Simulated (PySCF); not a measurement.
# CH6GeSe3

The system: CH6GeSe3, a small molecule; neutral, singlet. The structure, one conformer, was relaxed in the gas phase by PBE0-D3(BJ)/def2-SVP. No frequency run checks that it is a minimum.

SMILES: [CH3][Ge]([SeH])([SeH])[SeH]

```tsv
atom	x (Å)	y (Å)	z (Å)
Se1	-0.351	0.734	2.405
Ge2	0.067	0.077	0.179
Se3	0.533	2.084	-0.972
Se4	1.865	-1.429	-0.099
C5	-1.528	-0.846	-0.444
H6	0.939	1.432	2.510
H7	1.133	1.373	-2.114
H8	2.862	-0.400	0.234
H9	-1.707	-1.737	0.174
H10	-1.391	-1.149	-1.491
H11	-2.390	-0.167	-0.372
```

Shieldings: GIAO PBE0/pcSseg-1. Shifts are against computed references at the same level: C TMS (σ 184.4 ppm), H TMS (σ 31.27 ppm). Core levels by delta-SCF with SCAN, pcX-2 on the ionised atom and pcseg-1 elsewhere, spin-free X2C; from the vacuum level, for chosen atoms.

(1) Give the shieldings and core levels atom by atom.

(2) By CAM-B3LYP/def2-SVPD (TDDFT singlets, Tamm-Dancoff triplets, ionisation by delta-SCF), where does absorption start, and what does vertical ionisation take?

Answers

(1) 
| atoms | bonded to | σ (ppm) | δ (ppm) | core level (eV) |
| --- | --- | --- | --- | --- |
| Se1 | 1 Ge + 1 H | 1894.1 | - | - |
| Ge2 | 1 C + 3 Se | 1159.8 | - | - |
| Se3 | 1 Ge + 1 H | 1854.3 | - | - |
| Se4 | 1 Ge + 1 H | 1797.4 | - | - |
| C5 | 1 Ge + 3 H | 171.0 | 13.4 | 1s 290.53 |
| H6 | 1 Se | 29.99 | 1.28 | - |
| H7 | 1 Se | 29.64 | 1.63 | - |
| H8 | 1 Se | 29.82 | 1.44 | - |
| H9 H10 H11 | 1 C | 30.14 | 1.12 | - |

Values are those of this one static structure, with the three H of a rotating XH3 group averaged; atoms that internal rotation interchanges would show their mean in an NMR spectrum.

(2) The lowest singlet lies at 4.42 eV (f 0.015), the strongest of the first 6 at 5.56 eV (f 0.057), the lowest triplet at 4.03 eV; vertical ionisation takes 8.90 eV.

Shieldings and excitations lack spin-orbit coupling, which matters at and next to atoms heavier than Zn.

Timing: 3 timed runs behind this (inputs of 11 atoms) needed 6 s to 4.1 min of wall time each, on one thread of Intel Xeon 6975P-C. Of these: PBE0/pcSseg-1 NMR shielding, 30 s; TDDFT CAM-B3LYP/def2-SVPD, 4.1 min. The times give a sense of scale, and aren't a controlled comparison. The hosts were shared, so the times are rough.
